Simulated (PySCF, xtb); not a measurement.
1,4-dioxane (C₄H₈O₂), SMILES C1COCCO1. One conformer was computed, at both levels the twist-boat ring (D₂, no centre of inversion), not the lower-energy chair that the real molecule takes.

Harmonic wavenumbers (cm⁻¹) from GFN2-xTB in xtb at its own minimum, in rising order: 128, 251, 289, 470, 485, 602, 870, 870, 918, 931, 1028, 1060, 1072, 1098, 1101, 1136, 1191, 1205, 1221, 1249, 1302, 1309, 1335, 1337, 1468, 1474, 1486, 1489, 2861, 2869, 2876, 2888, 2968, 2969, 2972, 2976.

Problem. What does ωB97X-D3(BJ)/def2-SVP (PySCF 2.14.0) give at its own minimum? (The exact figures need the calculation; the answer reports its results.)

Solution. 107, 295, 298, 472, 513, 601, 872, 889, 913, 931, 1061, 1088, 1123, 1148, 1214, 1234, 1264, 1285, 1301, 1319, 1365, 1416, 1424, 1457, 1495, 1499, 1506, 1517, 3022, 3036, 3038, 3039, 3125, 3125, 3127, 3128. Paired by order, the mean absolute difference is 71 cm⁻¹ and the zero-point energies are 74.0 and 77.6 kcal/mol.
